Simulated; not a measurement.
Minus the highest occupied eigenvalue as an estimate of the ionisation energy, Os20+ to Os39+. The LB94 potential has the -1/r tail that LDA and GGA lack but no energy functional. All-electron calculation, scalar-relativistic Kohn-Sham, LB94 model potential, spin-polarised, spherical densities, finite nucleus; open shells are filled with parallel spins first (spin-orbit coupling, left out, can overturn this in heavy ions); Fermi nuclear charge, rms radius 5.4126 fm. Program: a radial shooting solver on a logarithmic mesh with Libxc functionals.

species	configuration	HOMO	-e(HOMO) (eV)	<r> (bohr)	IE, NIST (eV)	kind
Os20+	[Kr] 4d10 4f10	4f down	553.64	0.481	570	theory
Os21+	[Kr] 4d10 4f9	4f down	597.20	0.473	620	theory
Os22+	[Kr] 4d10 4f8	4f down	641.92	0.465	670	theory
Os23+	[Kr] 4d10 4f7	4f up	695.63	0.456	720	theory
Os24+	[Kr] 4d10 4f6	4f up	743.10	0.448	770	theory
Os25+	[Kr] 4d10 4f5	4f up	791.69	0.441	820	theory
Os26+	[Kr] 4d10 4f4	4f up	841.38	0.435	870	theory
Os27+	[Kr] 4d10 4f3	4f up	892.14	0.428	920	theory
Os28+	[Kr] 4d10 4f2	4f up	943.96	0.422	970	theory
Os29+	[Kr] 4d10 4f1	4f up	996.82	0.416	1015	theory
Os30+	[Kr] 4d10	4d	1267.6	0.431	1262	theory
Os31+	[Kr] 4d9	4d down	1319.6	0.427	1311	theory
Os32+	[Kr] 4d8	4d down	1372.2	0.424	1364	theory
Os33+	[Kr] 4d7	4d down	1425.4	0.420	1420	theory
Os34+	[Kr] 4d6	4d down	1479.2	0.417	1474	theory
Os35+	[Kr] 4d5	4d up	1541.3	0.414	1528	theory
Os36+	[Kr] 4d4	4d up	1596.5	0.411	1606	theory
Os37+	[Kr] 4d3	4d up	1652.3	0.407	1660	theory
Os38+	[Kr] 4d2	4d up	1708.8	0.404	1720	theory
Os39+	[Kr] 4d1	4d up	1765.8	0.401	1776	theory

Reference values: NIST Atomic Spectra Database (exp. = measured, semi-emp. = semi-empirical, theory = theoretical value adopted there). Open shells are spherical and high-spin; term and fine-structure splittings are not resolved. Spin-orbit splitting is averaged out at the scalar-relativistic level.

Cost: 20 timed runs behind this took 0.16 to 0.21 s of wall time each (median 0.18 s), on one thread (processor not recorded).
